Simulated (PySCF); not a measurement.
Input of a run (PBE0-D3(BJ)/def2-SVP geometry optimisation, gas phase (PySCF 2.14.0)), started from GFN2-xTB:
```
{"job": {"xc": "PBE0", "basis": "def2-SVP", "d3": "d3bj", "grid": 1, "maxiter": 30, "shake": 0.01, "kind": "geom"}, "charge": 0, "multiplicity": 1}
C     -2.124410    -0.371930    -0.418680
C     -1.293040     0.847840    -0.130480
N     -0.042470     0.895710    -0.103880
N      0.772020    -0.182650    -0.369810
Ge     2.494370    -0.029420     0.041670
H     -3.199500    -0.085790    -0.331750
H     -1.954170    -0.711400    -1.436300
H     -1.905650    -1.154230     0.266140
H     -1.781630     1.796500     0.098460
H      0.250760    -1.065580    -0.516470
H      2.920290     1.284740    -0.490690
H      2.726650    -0.061520     1.542600
H      3.142600    -1.179140    -0.606120
```

Output (energies in Eh, forces in Eh/bohr):
```
step   0  E = -2266.59791297  max force = 0.073242
step   1  E = -2266.60567936  max force = 0.029946
step   2  E = -2266.60726166  max force = 0.007023
step   3  E = -2266.60770958  max force = 0.004363
step   4  E = -2266.60816403  max force = 0.003512
step   5  E = -2266.60827389  max force = 0.003671
step   6  E = -2266.60837357  max force = 0.002222
step   7  E = -2266.60851645  max force = 0.001426
step   8  E = -2266.60857475  max force = 0.001271
step   9  E = -2266.60864738  max force = 0.000967
step  10  E = -2266.60868326  max force = 0.000543
step  11  E = -2266.60871219  max force = 0.000223
step  12  E = -2266.60872838  max force = 0.000356
step  13  E = -2266.60874042  max force = 0.000262
optimisation converged
```

Summarise the run.

The energy falls by 6.8 kcal/mol over 14 energy and gradient evaluations, the largest force component goes from 0.0732 to 2.6e-04 Eh/bohr, and the atoms move by 0.186 Å rms after alignment. The bond that changes most is Ge5–H13 (ends: germanium bonded to N and 3 H; Ge–H hydrogen), which lengthens by 0.069 Å. Bonds longer at the end by more than 0.005 Å: 7 of 12; shorter: 4. Among the angles that change most is N3–N4–H10, from 113.4° to 119.3°. Among the dihedrals that turn most is H10–N4–Ge5–H11, from 153° to 125°. The energy never rose by more than 1e-6 Eh on the way. The first step brought 72 % of the lowering.

What are the final bond lengths?

C1–C2 1.497 Å, C2=N3 1.280 Å, N3–N4 1.339 Å, N4–Ge5 1.841 Å, C1–H6 1.098 Å, C1–H7 1.106 Å, C1–H8 1.106 Å, C2–H9 1.095 Å, N4–H10 1.020 Å, Ge5–H11 1.537 Å, Ge5–H12 1.539 Å, Ge5–H13 1.539 Å. Numbering counts from 1 in the input's order; the species is `N(/[NH][GeH3])=C/C`.

The run used 128 basis functions and 98 SCF cycles in all. The run took 62 s wall on one thread, AMD EPYC 9R14 (x86_64), no GPU, shared host with 96 logical CPUs at a one-minute load of 5.2, and the process peaked at 0.54 GiB of memory.

PBE0-D3(BJ)/def2-SVP frequencies: not computed here. The numbers are those of one conformer.
